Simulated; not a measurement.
`CO[B](F)[GaH2]` + `C#C[SiH](F)F` → `C#C[Si](F)(F)[GaH2]` + `COBF`  (formal exchange of groups at a Ga–B bond)

Gas-phase electronic energies from the program, PBE0-D4/def2-TZVP geometries. CCSD(T)/CBS is the MP2 limit (def2-TZVPP, def2-QZVPP) plus CCSD(T) − MP2 in def2-TZVPP, frozen cores. Functionals use def2-TZVPP. For Ga outer-core shells are correlated without core-valence functions, which leaves a few kJ/mol of doubt a bond. Scalar relativity is left out up to krypton. Each species was taken in one conformer, which may not be the lowest.

`CO[B](F)[GaH2]`:

Z-matrix (Å, degrees):
```
C
O 1 1.422
H 1 1.091 2 111.8
H 1 1.091 2 108.4 3 120.9
H 1 1.091 2 108.4 3 -120.9
B 2 1.345 1 123.6 3 1.0
Ga 6 2.105 2 119.1 1 179.9
F 6 1.342 2 119.4 1 -0.0
H 7 1.575 6 121.8 2 -89.6
H 7 1.575 6 122.0 2 89.9
```

`C#C[SiH](F)F`:

Cartesian coordinates in Å:
```
C -0.032 -1.595 -1.158
C 0.002 -0.619 -0.452
Si -0.023 0.839 0.616
F 0.908 0.582 1.868
F 0.572 2.072 -0.177
H -0.055 -2.459 -1.783
H -1.373 1.181 1.086
```

`C#C[Si](F)(F)[GaH2]`:

```xyz
9

C     0.178    2.293   -1.110
C     0.084    1.479   -0.225
Si   -0.056    0.091    0.944
F    -1.375    0.315    1.809
F     1.157    0.196    1.971
Ga   -0.080   -2.022   -0.233
H     0.261    3.028   -1.879
H    -1.439   -2.633   -0.718
H     1.271   -2.748   -0.559
```

`COBF`:

Z-matrix (Å, degrees):
```
C
O 1 1.413
H 1 1.093 2 111.6
H 1 1.091 2 108.9 3 -120.7
H 1 1.091 2 108.9 3 120.7
B 2 1.339 1 121.8 3 -0.2
F 6 1.325 2 117.6 1 180.0
H 6 1.199 2 123.0 1 -0.0
```

| level | ΔE (kJ/mol) |
| --- | --- |
| PBE-D4 | -26.1 |
| CAM-B3LYP-D4 | -20.9 |
| CCSD(T)/def2-SVP | -19.4 |
| HF/def2-QZVPP | -21.1 |

Problem. What does CCSD(T)/CBS give? (Best estimate.)

Solution. Computed: -17.7 kJ/mol. The listed levels differ from it by -8.4, -3.2, -1.7, -3.4 kJ/mol.

Largest T1 diagnostic among the species: 0.014.

In def2-TZVPP, CCSD(T) changes the Hartree–Fock value by +3.2 kJ/mol (the triples alone add +0.2 kJ/mol) and MP2 changes it by +3.5 kJ/mol. Leaving LDA and LC-ωPBE aside and taking each functional with its dispersion term where it has one, the values, not all of them listed here, spread over 6.4 kJ/mol, from PBE-D4 to ωB97M-V.

CCSD(T)/CBS has its own doubt, a few kJ/mol and more with outer-core shells, so smaller differences from it don't rank the levels.

Wall-clock times of runs on species here (7 to 10 atoms): PBE-D4/def2-TZVPP single point (4 runs), 1.9 to 2.7 s each; PBE0-D4/def2-TZVPP single point (4 runs), 2 to 3.3 s each; B3LYP-D4/def2-TZVPP single point (4 runs), 2.6 to 5.5 s each; wB97M-V/def2-TZVPP single point (4 runs), 8.5 to 13 s each; PBE0-D4/def2-TZVP relaxation (4 runs), 15 s to 3.1 min each; PBE0-D4/def2-TZVP vibrational analysis (4 runs), 67 s to 2.7 min each. They ran on 2 to 4 threads of Arm Neoverse V1 or Intel Xeon Platinum 8488C (where recorded). Some hosts were shared with other jobs. The program was a development build.
